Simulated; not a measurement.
Reactions of C4H10Si (`CC=C[SiH2]C`).

Isolated molecules relaxed with PBE0-D4/def2-TZVP; ΔE leaves out vibrations. CCSD(T)/CBS is the MP2 limit (def2-TZVPP, def2-QZVPP) plus CCSD(T) − MP2 in def2-TZVPP, frozen cores. This one scheme is used for every species. Double bonds are as drawn, so ΔE can hold a change between cis and trans. DFT in def2-TZVPP. def2 core potentials past Kr. For I outer-core shells are correlated without core-valence functions, which leaves a few kJ/mol of doubt a bond. Each species was taken in one conformer, which may not be the lowest. Close contacts that the SMILES don't draw, and that count in the energies: H···Si 1.62 Å in `C[SiH2]C1[SiH2][SiH2]1`.

| reaction | CCSD(T)/CBS(def2) (kcal/mol) |
| --- | --- |
| `C/C=C/[SiH2]C` → `C[SiH2]C1CC1` | ? |
| `C/C=C/[SiH2]C` + HI → `C/C=C/I` + `C[SiH3]` | ? |
| `C/C=C/[SiH2]C` + SiH₄ → `C/C=C/[SiH2][SiH3]` + CH₄ | -1.6 |
| `C/C=C/[SiH2]C` + HCl → `C/C=C\[SiH2]Cl` + CH₄ | -24.2 |
| `C/C=C/[SiH2]C` → propene + `C[SiH]` | 57.0 |
| `C/C=C/[SiH2]C` + `PS` → `C[SiH2]SP` + propene | -14.6 |
| `C/C=C/[SiH2]C` + SiH₄ → `C[SiH2]/C=C/[SiH3]` + CH₄ | -7.9 |
| `C/C=C/[SiH2]C` + NH₃ → `C/C=C/[SiH2]N` + CH₄ | -13.1 |
| `C/C=C/[SiH2]C` + `COC1[SiH2][SiH2]1` → `C[SiH2]C1[SiH2][SiH2]1` + `C/C=C\OC` | ? |

(1) Fill in the missing values. (An estimate is asked.)

Largest T1 diagnostic: 0.014, for `C[SiH2]C1[SiH2][SiH2]1`.

Results:

(1) The calculation gave: `C/C=C/[SiH2]C` → `C[SiH2]C1CC1`: +7.7 kcal/mol; `C/C=C/[SiH2]C` + HI → `C/C=C/I` + `C[SiH3]`: +10.3 kcal/mol; `C/C=C/[SiH2]C` + `COC1[SiH2][SiH2]1` → `C[SiH2]C1[SiH2][SiH2]1` + `C/C=C\OC`: -7.5 kcal/mol.

Wall-clock times of runs on species here (2 to 15 atoms): PBE0-D4/def2-TZVPP single point (20 runs), 0.2 to 5.5 s each on 2 to 4 threads, plus one NVIDIA H100 GPU for one of the runs; PBE0-D4/def2-TZVP vibrational analysis (17 runs), 1.5 s to 5 min each on 2 to 4 threads. They ran on various AMD EPYC, Arm Neoverse and Intel Xeon processors (where recorded). Some hosts and some GPUs were shared, so the times are rough. The program was a development build.
